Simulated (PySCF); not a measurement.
Compound: C6H6N (doublet state).
Geometry (GFN2-xTB, Å), atoms numbered from 1 in this order:
```xyz
13
C6H6N angstrom
C      2.1935   -0.7626    0.4926
C      1.2019   -0.0456    0.0961
C      0.1838    0.7342   -0.3345
C      0.5679    1.9854   -0.8970
N      0.8686    2.9927   -1.3508
C     -1.1717    0.4296   -0.2769
C     -1.7006   -0.8343    0.2849
H      2.6926   -1.4735   -0.1546
H      2.5911   -0.7004    1.4982
H     -1.8766    1.1508   -0.6601
H     -0.8960   -1.4732    0.6417
H     -2.2759   -1.3754   -0.4697
H     -2.3829   -0.6273    1.1125
```

The hyperfine couplings belong to this conformer and change with its torsions.

Identity: `C([CH]C)(=C=C)C#N` [radical].

Method used: PySCF, UKS B3LYP, pcH-1 on C H N, non-relativistic, mean-field spin-orbit, GIAO. Isolated species at its GFN2-xTB geometry (one conformer only). A GFN2-xTB geometry isn't a minimum of the functional, and hyperfine couplings can be far from their values at a DFT geometry. The SCF solution wasn't tested for stability. ⟨S²⟩ is 0.780 where a pure state has 0.75.

Problem. Give the principal g shifts and their parts.

Solution. 
```
                    Δg (ppm)     1     2     3
relativistic mass correction  -138  -138  -138
            gauge correction    27     1    29
   orbital Zeeman/spin–orbit   -51   -22   553
                       total  -162  -159   444
```

So g = 2.00216, 2.00216, 2.00276 and g_iso = 2.00236; the tensor is close to axial: the two nearest values differ by under 1 % of g3 − g1. 

Problem. What effective moment and Curie constant follow for a powder?

Solution. With the mean of g² = 4.0094 and S(S+1) = 0.75: μ_eff = √(⟨g²⟩S(S+1)) = 1.734 μB and χT = 0.12505·⟨g²⟩·S(S+1) = 0.376 cm³ K/mol (cgs; spin-Hamiltonian part alone).

Problem. At 9.443 GHz, how far is the centre of the isotropic spectrum from where a free electron (g = 2.002319) resonates?

Solution. B = hν/(g μB) with μB/h = 13.99624 MHz/mT gives 336.95 mT for the free electron and 336.94 mT at g_iso, the same within 0.01 mT.

Problem. In a frozen sample, at which fields do the three g values resonate at 9.5, 34, 94 and 263 GHz (hyperfine left aside), and which band first spreads them over more than twice a line width of 0.5 mT?

Solution. 
```csv
band,GHz,B(g3) mT,B(g2) mT,B(g1) mT,spread mT
X,9.5,338.91,339.01,339.01,0.10
Q,34.0,1212.94,1213.30,1213.30,0.37
W,94.0,3353.41,3354.42,3354.43,1.02
J,263.0,9382.41,9385.24,9385.25,2.84
```

The spread grows in proportion to the frequency. W band is the first where it exceeds 1.0 mT.

The Mulliken spin populations are largest on C6 (+0.71), C2 (+0.59), C3 (-0.23) and C1 (-0.11). The positive populations add up to 1.48 and the negative ones to -0.48, together 2S = 1. The angles at C6 add up to 360.0°, so it is planar; its axial dipolar tensor and the negative coupling of its proton fit spin in a p orbital normal to that plane.

The HOMO–LUMO gaps are 4.76 eV among the α and 5.40 eV among the β orbitals.

Cost: the PySCF run behind this (13 atoms in its input) took 70 s of wall time on one thread of Arm Neoverse N1, with a peak memory of 0.84 GiB. The host was shared, so the time is rough.
